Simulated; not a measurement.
Isolated molecules relaxed with PBE0-D4/def2-TZVP; ΔE leaves out vibrations. CCSD(T)/CBS is the MP2 limit (def2-TZVPP, def2-QZVPP) plus CCSD(T) − MP2 in def2-TZVPP, frozen cores. Each species was taken in one conformer, which may not be the lowest.

`BC1(C)C=N1` + `[SiH3]N[SiH2]Cl` → `BN([SiH3])[SiH2]Cl` + `CC1C=N1`  (ligand exchange at a B–C bond)

| species | HF/CBS(def2) energy (Eh) |
| --- | --- |
| `BC1(C)C=N1` | -196.21114 |
| `[SiH3]N[SiH2]Cl` | -1095.51844 |
| `BN([SiH3])[SiH2]Cl` | -1120.81577 |
| `CC1C=N1` | -170.95434 |

**Question.** Work out ΔE.

**Answer.** ΔE = (-1120.81577) + (-170.95434) − (-196.21114) − (-1095.51844) = -0.04053 Eh = -25.4 kcal/mol. CCSD(T)/CBS gives -24.7 kcal/mol.

Largest T1 diagnostic among the species: 0.012.

From BLYP to BHLYP (50 % exact exchange), in def2-TZVPP and without D4, ΔE moves by −2.4 kcal/mol. The D4 term adds −0.9 kcal/mol with B3LYP and −0.5 kcal/mol with PBE0; it sums over pairs of atoms, weighted by their polarisabilities, and B3LYP, whose exchange is more repulsive, gets the larger term.

B3LYP here is the variant with VWN-RPA as its local correlation; programs differ in this.

Wall times of runs on species here (9 to 12 atoms): PBE0-D4/def2-TZVPP single point (4 runs), 2.6 to 3.4 s each; PBE0-D4/def2-TZVP vibrational analysis (4 runs), 97 s to 3.2 min each. They ran on 2 to 4 threads of Arm Neoverse V1 or Arm Neoverse V2 (where recorded). Some hosts were shared, so the times are rough. The program was a development build.
